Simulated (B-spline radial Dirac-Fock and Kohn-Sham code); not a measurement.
Energy-loss ionisation edge M2 (3p1/2) of Er

System: the free erbium atom in the configuration 1s2 2s2 2p6 3s2 3p6 3d10 4s2 4p6 4d10 4f12 5s2 5p6 6s2. These are calculated numbers from a radial B-spline solver; the model is the first Born approximation with generalised oscillator strengths from a Dirac-Hartree-Slater potential (longitudinal and transverse terms; continuum final states only, so no white lines or fine structure). The edge is taken at 2006.0 eV (tabulated value).

The run's input, task.json:

```json
{"items": [{
  "Z": 68,
  "q": 0,
  "cfg": [[1, 0, 2], [2, 0, 2], [2, 1, 6], [3, 0, 2], [3, 1, 6], [3, 2, 10], [4, 0, 2], [4, 1, 6], [4, 2, 10], [4, 3, 12], [5, 0, 2], [5, 1, 6], [6, 0, 2]],
  "A": 166,
  "rrms": 5.2516,
  "do": "eels",
  "beams": [[60, 100], [80, 5], [80, 20], [80, 50], [100, 5], [120, 5], [120, 10], [120, 50], [120, 100], [200, 10], [200, 50], [200, 100], [300, 5], [300, 10]],
  "edges": {"M2": 2006.0}
}]}
```

Launch: `python xray2_run.py task.json out`

Generalised oscillator strength df/dE of the whole subshell in 10⁻³ per eV, against momentum transfer:

```tsv
q (1/a₀)	15 eV above	80 eV above	100 eV above	125 eV above
0.0400	0.554	0.519	0.514	0.508
0.0695	0.554	0.519	0.514	0.508
0.121	0.554	0.519	0.514	0.508
0.210	0.554	0.520	0.514	0.508
0.365	0.555	0.521	0.515	0.509
0.634	0.555	0.525	0.519	0.513
1.10	0.557	0.536	0.529	0.522
1.91	0.561	0.566	0.558	0.549
3.33	0.563	0.635	0.625	0.612
5.78	0.523	0.701	0.691	0.678
10.0	0.336	0.500	0.500	0.499
17.5	0.0753	0.106	0.107	0.109
30.3	0.00309	0.00375	0.00381	0.00389
```

As q goes to zero the values tend to the optical oscillator strength. At 125 eV above the edge the largest value on this grid is at q = 5.78 per a₀; a free electron at rest would take up the loss of 2131 eV at q = 12.5 per a₀, where the Bethe ridge forms once the loss is well above the edge energy.
